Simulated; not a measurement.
Reactions of `CB(F)C(O)S`.

Calculated with an electronic-structure code (gas phase, PBE0-D4/def2-TZVP geometries, no zero-point term in ΔE). CCSD(T)/CBS is the MP2 limit (def2-TZVPP, def2-QZVPP) plus CCSD(T) − MP2 in def2-TZVPP, frozen cores. This one scheme is used for every species. DFT in def2-TZVPP. Elements past krypton have def2 core potentials. For I outer-core shells are correlated without core-valence functions, which leaves a few kJ/mol of doubt a bond. One conformer a species, not always the lowest. Close contacts that the SMILES don't draw, and that count in the energies: S···B 2.43 Å in `CB(F)C(O)S`; Al···F 2.01 Å in `CB(F)[NH][AlH2]`.

```json
{"reaction": "`CB(F)C(O)S` + CH₃NH₂ → `CNC(O)S` + `CBF`", "CCSD/CBS(def2) (kJ/mol)": "35", "HF/CBS(def2) (kJ/mol)": "20", "PBE-D4 (kJ/mol)": "47", "ωB97M-V (kJ/mol)": "38"}
{"reaction": "`CB(F)C(O)S` + `CCO` → `CCOB(C)F` + `OCS`", "CCSD/CBS(def2) (kJ/mol)": "-146", "HF/CBS(def2) (kJ/mol)": "-171", "PBE-D4 (kJ/mol)": "-121", "ωB97M-V (kJ/mol)": "-139"}
{"reaction": "`CB(F)C(O)S` + HI → `CB(F)I` + `OCS`", "CCSD/CBS(def2) (kJ/mol)": "-61", "HF/CBS(def2) (kJ/mol)": "-74", "PBE-D4 (kJ/mol)": "-46", "ωB97M-V (kJ/mol)": "-51"}
{"reaction": "`CB(F)C(O)S` + `CC` → `CB(C)F` + `CC(O)S`", "CCSD/CBS(def2) (kJ/mol)": "-21", "HF/CBS(def2) (kJ/mol)": "-30", "PBE-D4 (kJ/mol)": "-3", "ωB97M-V (kJ/mol)": "-15"}
{"reaction": "`CB(F)C(O)S` + `CC(=O)O[SiH2]F` → `CB(F)OC(C)=O` + `OC(S)[SiH2]F`", "CCSD/CBS(def2) (kJ/mol)": "-8", "HF/CBS(def2) (kJ/mol)": "-17", "PBE-D4 (kJ/mol)": "-1", "ωB97M-V (kJ/mol)": "-6"}
{"reaction": "`CB(F)C(O)S` + H–F → `CB(F)F` + `OCS`", "CCSD/CBS(def2) (kJ/mol)": "-153", "HF/CBS(def2) (kJ/mol)": "-193", "PBE-D4 (kJ/mol)": "-131", "ωB97M-V (kJ/mol)": "-150"}
{"reaction": "`CB(F)C(O)S` + `[NH2][AlH2]` → `CB(F)[NH][AlH2]` + `OCS`", "CCSD/CBS(def2) (kJ/mol)": "-114", "HF/CBS(def2) (kJ/mol)": "-125", "PBE-D4 (kJ/mol)": "-90", "ωB97M-V (kJ/mol)": "-107"}
```

Give the CCSD(T)/CBS values in the same order. (Best estimate.)

The calculation gave: 37, -140, -58, -17, -4, -145, -110 kJ/mol.

Largest T1 diagnostic: 0.014, for `CC(=O)O[SiH2]F`.

Wall-clock times of runs on species here (2 to 14 atoms): PBE-D4/def2-TZVPP single point (19 runs), 0.2 to 4.5 s each on 2 to 4 threads, plus one NVIDIA H100 GPU for 2 of the runs; wB97M-V/def2-TZVPP single point (19 runs), 0.55 to 20 s each on 2 to 4 threads, plus one NVIDIA H100 GPU for 2 of the runs; CCSD(T)/def2-QZVPP single point (6 runs), 0.75 s to 4.8 min each on 2 threads, plus one NVIDIA H100 GPU for 2 of the runs; PBE0-D4/def2-TZVP vibrational analysis (15 runs), 1.2 s to 4.9 min each on 2 to 4 threads. They ran on various AMD EPYC, Arm Neoverse and Intel Xeon processors (where recorded). Some hosts and some GPUs were shared, so the times are rough. The program was a development build.
